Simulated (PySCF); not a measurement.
**Removing the step error of a finite difference**

System: C$_{2}$H$_{10}$GeP$_{2}$, singlet, at a GFN2-xTB geometry, atoms displaced at random by about 0.08 Å a coordinate. Level: TPSS/STO-3G, gradient in PySCF. Sums are taken with unrounded values, so a last digit can differ.

Central differences of the energy along x of atom 6 gave a gradient component of 0.074414 Eh/bohr at step 0.05 and 0.072797 Eh/bohr at step 0.2 (atomic units).

**Question.** Extrapolate to zero step.

**Answer.** The leading error of a symmetric difference goes as h², so A(h) = A0 + c h². Then c = (0.072797 - (0.074414))/(0.2² - 0.05²) = -0.0431 (atomic units) and A0 = 0.074414 - c × 0.05² = 0.074522 Eh/bohr. The analytic value from the same program and level (with grid response) is 0.074522 Eh/bohr: the smaller step missed it by -0.000108, the extrapolation by 0.000000.
